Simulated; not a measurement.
Basis-set extrapolation for C₃H₇BO, SMILES `B/C(O)=C/C` (PBE0-D4/def2-TZVP geometry, frozen core, the Gaussian-basis code of the program). Multiplicity 1, RHF reference.

|  | def2-TZVPP | def2-QZVPP |
| --- | --- | --- |
| HF | -217.277612 | -217.287825 |
| MP2 correlation | -0.836503 | -0.893904 |
| CCSD(T) correlation | -0.913697 | not run |

Energies in hartree. Use E(X) = E(∞) + A·exp(−7.88·√X) for Hartree–Fock and E(X) = E(∞) + B·X^(−2.97) for correlation, with X = 3 and 4, and add CCSD(T) minus MP2 of the smaller set to the MP2 limit.

Problem. What is the CCSD(T) energy at the basis-set limit?

Solution. HF limit: -217.287825 + (-0.010213) × 0.13774 = -217.28923. MP2 limit: -0.893904 + (-0.057401) × 0.74074 = -0.93642. Higher-order term: -0.913697 − (-0.836503) = -0.07719. Total: -218.30284 hartree, 3.03 eV below CCSD(T)/def2-TZVPP.

Wall times of runs on this molecule (12 atoms): PBE0-D4/def2-TZVPP single point, 2.7 s; CCSD(T)/def2-TZVPP single point, 2.7 min. They ran on 4 threads of Arm Neoverse V1. The hosts were shared, so the times are rough. The program was a development build.
